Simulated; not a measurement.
Reaction (redistribution): `C[SiH2][O][ZnH]` + `[SiH3]C1=C[SiH2]1` → `C[SiH2]C1=C[SiH2]1` + `[SiH3][O][ZnH]`

Isolated molecules relaxed with PBE0-D4/def2-TZVP; ΔE leaves out vibrations. CBS: MP2 limit from def2 TZ/QZ plus the TZ coupled-cluster correction, frozen cores. Functionals use def2-TZVPP. B3LYP here is the variant with VWN-RPA as its local correlation; programs differ in this. Scalar relativity is left out up to krypton. Each species was taken in one conformer, which may not be the lowest.

```
             level  ΔE (kJ/mol)  difference from CCSD(T)/CBS
         r2SCAN-D4          4.8                          1.2
          B3LYP-D4          3.9                          0.3
           ωB97M-V          4.1                          0.5
            B2PLYP          4.3                          0.7
               PBE          5.7                          2.1
            r2SCAN          5.2                          1.6
             B3LYP          5.0                          1.4
     HF/def2-TZVPP          2.7                         -0.9
    MP2/def2-TZVPP          2.7                         -0.9
SCS-MP2/def2-TZVPP          2.6                         -1.0
   CCSD/def2-TZVPP          3.5                         -0.1
     HF/def2-QZVPP          2.6                         -1.0
    MP2/def2-QZVPP          2.7                         -0.9
SCS-MP2/def2-QZVPP          2.6                         -1.0
      HF/CBS(def2)          2.6                         -1.0
    CCSD/CBS(def2)          3.5                         -0.1
       CCSD(T)/CBS          3.6                            0
```

Largest T1 diagnostic among the species: 0.016.

Wall-clock times of runs on species here (7 to 13 atoms): PBE0-D4/def2-TZVPP single point (4 runs), 1.2 to 4.6 s each on 2 to 4 threads; PBE0-D4/def2-TZVP vibrational analysis (3 runs), 38 s to 2.5 min each on 2 to 4 threads, plus one NVIDIA H100 GPU for one of the runs. They ran on various AMD EPYC and Arm Neoverse processors (where recorded). Some hosts and some GPUs were shared with other jobs. The program was a development build.
